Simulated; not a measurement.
Reactions of CH₄BrClSi, SMILES `C[SiH](Cl)Br`.

Gas-phase electronic energies from the program, PBE0-D4/def2-TZVP geometries. CCSD(T)/CBS is the MP2 limit (def2-TZVPP, def2-QZVPP) plus CCSD(T) − MP2 in def2-TZVPP, frozen cores. This one scheme is used for every species. For Br outer-core shells are correlated without core-valence functions, which leaves a few kJ/mol of doubt a bond. Scalar relativity is left out up to krypton. One conformer a species, not always the lowest. Close contacts that the SMILES don't draw, and that count in the energies: Br···B 2.50 Å in `B[SiH](Cl)Br`.

| reaction | HF/CBS(def2) (eV) | MP2/CBS(def2) (eV) | CCSD(T)/CBS(def2) (eV) |
| --- | --- | --- | --- |
| `C[SiH](Cl)Br` + H–F → `C[SiH](F)Br` + HCl | -0.60 | -0.34 | -0.41 |
| `C[SiH](Cl)Br` → `C[Si]Br` + HCl | 2.98 | 3.24 | 3.01 |
| `C[SiH](Cl)Br` + `S[SiH2]Cl` → `C[SiH](Cl)S[SiH2]Cl` + HBr | 0.47 | 0.28 | 0.29 |
| `C[SiH](Cl)Br` + `BO` → `BO[SiH](C)Br` + HCl | -0.06 | 0.09 | 0.04 |
| `C[SiH](Cl)Br` + H₂ → `C[SiH2]Cl` + HBr | 0.63 | 0.98 | 0.86 |
| `C[SiH](Cl)Br` → `ClC[SiH2]Br` | 1.92 | 1.99 | 1.91 |
| `C[SiH](Cl)Br` + `[NH2][AlH2]` → `C[SiH](Cl)[NH][AlH2]` + HBr | 0.27 | 0.34 | 0.29 |
| `C[SiH](Cl)Br` + HCl → `C[SiH](Cl)Cl` + HBr | -0.07 | -0.01 | -0.02 |
| `C[SiH](Cl)Br` + BH₃ → `B[SiH](Cl)Br` + CH₄ | 0.62 | 0.29 | 0.24 |
| `C[SiH](Cl)Br` + NH₃ → `C[SiH](N)Br` + HCl | 0.37 | 0.44 | 0.40 |

Largest T1 diagnostic: 0.014, for `BO`.

Wall times of runs on species here (2 to 12 atoms): PBE0-D4/def2-TZVPP single point (21 runs), 0.05 to 5.5 s each on 2 to 4 threads, plus one NVIDIA H100 GPU for one of the runs; PBE0-D4/def2-TZVP vibrational analysis (17 runs), 0.15 s to 2.4 min each on 2 to 4 threads. They ran on various AMD EPYC, Arm Neoverse and Intel Xeon processors (where recorded). Some hosts and some GPUs were shared, so the times are rough. The program was a development build.
